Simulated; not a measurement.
Species: Ni4+. Configuration: [Ar] 3d6.

Calculated with a radial shooting solver on a logarithmic mesh with Libxc functionals: Dirac Kohn-Sham, LDA (Slater exchange, Perdew-Wang correlation), spin-unpolarised, spherical densities, point nucleus; open shells fill j = l - 1/2 first.

Energy parts (eV):
part                      energy
total                 -41187.209
kinetic                41841.701
electron-nucleus      -97523.209
Hartree                16096.481
exchange-correlation   -1602.182

Orbitals (lengths in bohr, moments of r in powers of bohr):
| orbital | occ. | eigenvalue (eV) | <r^4> |
|---|---|---|---|
| 1s1/2 | 2 | -8257.248 | 0.00004006 |
| 2s1/2 | 2 | -1044.451 | 0.008786 |
| 2p1/2 | 2 | -920.4034 | 0.006367 |
| 2p3/2 | 4 | -902.9682 | 0.006695 |
| 3s1/2 | 2 | -172.4554 | 0.6017 |
| 3p1/2 | 2 | -134.3219 | 0.7515 |
| 3p3/2 | 4 | -131.9912 | 0.7872 |
| 3d3/2 | 4 | -68.9126 | 1.635 |
| 3d5/2 | 2 | -68.6127 | 1.659 |
| 4s1/2 | 0 | -46.6579 | 26.49 |
| 4p1/2 | 0 | -37.4889 | 41.70 |
| 4p3/2 | 0 | -37.1639 | 43.01 |

The highest occupied level is 3d5/2 at -68.613 eV. For comparison, the ionisation energy in NIST's Atomic Spectra Database is 76.1 eV (semi-empirical). In exact Kohn-Sham theory the highest level is minus the ionisation energy, but local and semilocal functionals leave it too shallow, through self-interaction and a potential that decays too fast; potentials with the right tail come closer.

Beside tabulated values, note that spin-unpolarised runs miss the spin-polarisation part of the exchange energy of open shells.

Run time: the calculation behind this took 0.1 s (wall time) on one thread (processor not recorded).
